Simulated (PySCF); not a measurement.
Telling isomers of C$_{3}$H$_{11}$NO$_{2}$Si$_{2}$ apart by NMR

PySCF 2.14.0 with density-fitted response routines calculation with GIAO PBE0/pcSseg-1 shieldings and geometry: GFN2-xTB; one computed conformer, no solvent model, non-relativistic, equivalent nuclei averaged.

Referencing at the same level of theory: 1H (σref 31.72), 13C (σref 186.93) against TMS. Where no couplings were computed, multiplicities follow the n + 1 count of equivalent neighbours, and m marks all less simple cases (inequivalent or close neighbours, rings, F or P nearby). Acid and N–H amide carbonyl carbons lie up to 10 ppm further downfield in solution (hydrogen bonding). Shifts are as computed. Against solution values, carbons near 30 ppm lie about +3 ppm off and those near 130 ppm about +5 ppm. Of 1211 compounds with measured shifts, 218 miss one by over three times the rms of a fit or turn the order of signals round; such compounds aren't used in these exercises. OH and NH positions are gas-phase values without hydrogen bonding to other molecules.

(1) Tabulate the signals of `CC(=O)N(C)[SiH2]O[SiH3]`, `COCC(=O)N[SiH2][SiH3]`, `CO[SiH2]O/C=C/[SiH2]N` and their relative energies.

(2) What is the quickest way to tell CC(=O)N(C)[SiH2]O[SiH3] from COCC(=O)N[SiH2][SiH3]?

(3) What is the quickest way to tell COCC(=O)N[SiH2][SiH3] from CO[SiH2]O/C=C/[SiH2]N?

(4) What is the quickest way to tell CC(=O)N(C)[SiH2]O[SiH3] from CO[SiH2]O/C=C/[SiH2]N?

Results:

(1) 
```json
{"SMILES": "CC(=O)N(C)[SiH2]O[SiH3]", "carbon types": "1×C 2×CH3", "δC": "181.2, 31.9, 20.9", "δH": "5.18 (s, 3H), 5.08 (s, 2H), 2.93 (s, 3H), 2.06 (s, 3H)", "E rel. (kcal/mol)": "0.0"}
{"SMILES": "COCC(=O)N[SiH2][SiH3]", "carbon types": "1×C 1×CH2 1×CH3", "δC": "179.9, 76.8, 60.3", "δH": "5.73 (br s, 1H), 4.71 (q, 2H), 4.00 (t, 3H), 3.86 (s, 2H), 3.40 (s, 3H)", "E rel. (kcal/mol)": "58.5"}
{"SMILES": "CO[SiH2]O/C=C/[SiH2]N", "carbon types": "2×CH 1×CH3", "δC": "159.8, 106.2, 50.7", "δH": "6.32 (d, 1H), 4.98 (d, 2H), 4.87 (s, 2H), 4.67 (m, 1H), 3.85 (s, 3H), 0.08 (br s, 2H)", "E rel. (kcal/mol)": "32.0"}
```

Energies are electronic energies at PBE0/pcSseg-1 on these geometries, without zero-point or thermal terms, each for the one conformer computed, which needn't be the lowest.

(2) Both give the same number of carbon signals, but DEPT or the intensities differ. The first has a methyl carbon α to a carbonyl (CH3) at 20.9 ppm, the second an sp3 CH2 bonded to O, α to a carbonyl at 76.8 ppm. Their most deshielded carbons lie at 181.2 and 179.9 ppm. In the proton spectra the most deshielded non-exchanging signals are 5.18 (s, 3H) and 4.71 (q, 2H).

(3) Both give the same number of carbon signals, but DEPT or the intensities differ. The first has an amide carbonyl carbon (C) at 179.9 ppm, the second an alkene carbon bearing oxygen (CH) at 159.8 ppm. In the proton spectra the most deshielded non-exchanging signals are 4.71 (q, 2H) and 6.32 (d, 1H).

(4) Both give the same number of carbon signals, but DEPT or the intensities differ. The first has an amide carbonyl carbon (C) at 181.2 ppm, the second an alkene carbon bearing oxygen (CH) at 159.8 ppm. In the proton spectra the most deshielded non-exchanging signals are 5.18 (s, 3H) and 6.32 (d, 1H).

Timing: 3 timed runs behind this (PBE0/pcSseg-1 NMR shielding; inputs of 19 atoms) needed 37 to 65 s of wall time each, on one thread of Arm Neoverse N1 or Arm Neoverse V1. The hosts were shared with other jobs.
